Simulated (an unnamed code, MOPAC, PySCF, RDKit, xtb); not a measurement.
Torsion H3–C1–Sn2–H6 in CH6Sn (SMILES [CH3][SnH3]); at each angle all else is relaxed with GFN2-xTB, and the levels are single points there.
Geometry at 60° (charge 0, multiplicity 1):
```xyz
8

C     -1.15745    -0.08162     0.01102
Sn     0.98420     0.05130    -0.01186
H     -1.56842     0.54739     0.79210
H     -1.47236    -1.10271     0.19225
H     -1.56781     0.23991    -0.93917
H      1.64385    -0.43440     1.42978
H      1.49900     1.60322    -0.28732
H      1.64475    -0.90099    -1.19768
```

| level | energy at 0° less that at 60° (kJ/mol) | cost |
|---|---|---|
| UFF | 2.9 | - |
| GFN-FF | 4.4 | - |
| AM1 | 0.8 | - |
| PM3 | 1.1 | - |
| PM6 | 0.8 | - |
| GFN1-xTB | 1.5 | - |
| GFN2-xTB | 2.5 | - |
| HF/STO-3G | 2.4 | - |
| HF/def2-SVP | 2.6 | - |
| HF/def2-TZVPP | 2.6 | - |
| SVWN5/def2-TZVPP | 2.2 | ×0.8 |
| PBE/def2-TZVPP | 2.0 | ×1 |
| PBE-D4/def2-TZVPP | 2.0 | ×1 |
| BLYP/def2-TZVPP | 1.9 | ×1 |
| BLYP-D4/def2-TZVPP | 1.9 | ×1 |
| r2SCAN/def2-TZVPP | 2.3 | ×2 |
| r2SCAN-D3(BJ)/def2-TZVPP | 2.3 | ×2 |
| r2SCAN-D4/def2-TZVPP | 2.3 | ×2 |
| B3LYP/3-21G | 1.8 | - |
| B3LYP/LANL2DZ | 1.6 | - |
| B3LYP/def2-TZVPP | 2.1 | ×2 |
| B3LYP-D3(BJ)/def2-TZVPP | 2.1 | ×2 |
| B3LYP-D4/def2-TZVPP | 2.1 | ×2 |
| PBE0/def2-TZVPP | 2.2 | ×2 |
| PBE0-D3(BJ)/def2-TZVPP | 2.2 | ×2 |
| PBE0-D4/def2-TZVPP | 2.2 | ×2 |
| M06-2X/def2-TZVPP | 2.2 | - |
| wB97X-V/def2-TZVPP | 2.4 | ×3 |
| wB97M-V/def2-TZVPP | 2.3 | ×4 |
| MP2/def2-SVP | 2.8 | - |
| MP2/def2-TZVPP | 2.6 | - |
| MP2/def2-QZVPP | 2.5 | ×2 |
| MP2/CBS(def2-TZVPP, def2-QZVPP) | 2.4 | - |
| SCS-MP2/def2-SVP | 2.7 | - |
| SCS-MP2/def2-QZVPP | 2.4 | - |
| CCSD/def2-SVP | 2.6 | - |
| CCSD/def2-TZVPP | 2.5 | - |
| CCSD(T)/def2-SVP | 2.7 | ×1 |
| CCSD(T)/def2-TZVPP | 2.5 | ×10 |
| MP2/CBS(def2-TZVPP, def2-QZVPP) + ΔCCSD(T)/def2-TZVPP | 2.3 | ×10 |

The rows run from 0.8 (PM6) to 4.4 kJ/mol (GFN-FF). In def2-TZVPP the value moves HF 2.6, MP2 2.6, CCSD 2.5, CCSD(T) 2.5, a shift of -0.2 from HF to CCSD(T). From def2-SVP to def2-QZVPP MP2 changes by -0.3. The dispersion term adds 0.0 in PBE-D4, 0.0 in BLYP-D4, 0.0 in r2SCAN-D3(BJ). The 9 functionals in def2-TZVPP without D3 or D4 span 0.5, from BLYP to wB97X-V.

On the grid 0° to 120°, 0° is the highest and 60° the lowest point at MP2/CBS(def2-TZVPP, def2-QZVPP) + ΔCCSD(T)/def2-TZVPP.

Frozen-core correlation. Filled d and f shells under p-block atoms count as core. CBS: X⁻³ extrapolation of the correlation energy, Hartree–Fock from the larger set. Rows in 3-21G, LANL2DZ, STO-3G carry no dispersion term and start afresh at each structure; the Pople sets are all-electron and without relativity. LANL2DZ brings its own core potentials from Na on. The state reached by AM1, PM3, PM6 isn't checked.

Codes used: unnamed code; MOPAC for AM1, PM3, PM6 (differences of heats of formation); PySCF for 3-21G rows, LANL2DZ rows, M06-2X, STO-3G rows, the dispersion terms; RDKit for the force fields; xtb for the GFN methods.  In def2 rows elements past Kr take small-core potentials, without spin–orbit coupling.

Costs are rough ratios of core time to PBE/def2-TZVPP (about 2.7 s over the structures, on one shared machine); a dash marks a level with no comparable run of its own. 

Measured: V3 of the three-fold top 227 ± 10 cm⁻¹ = 0.65 kcal/mol [Ozier and Moazzen-Ahmadi, CRC Handbook].
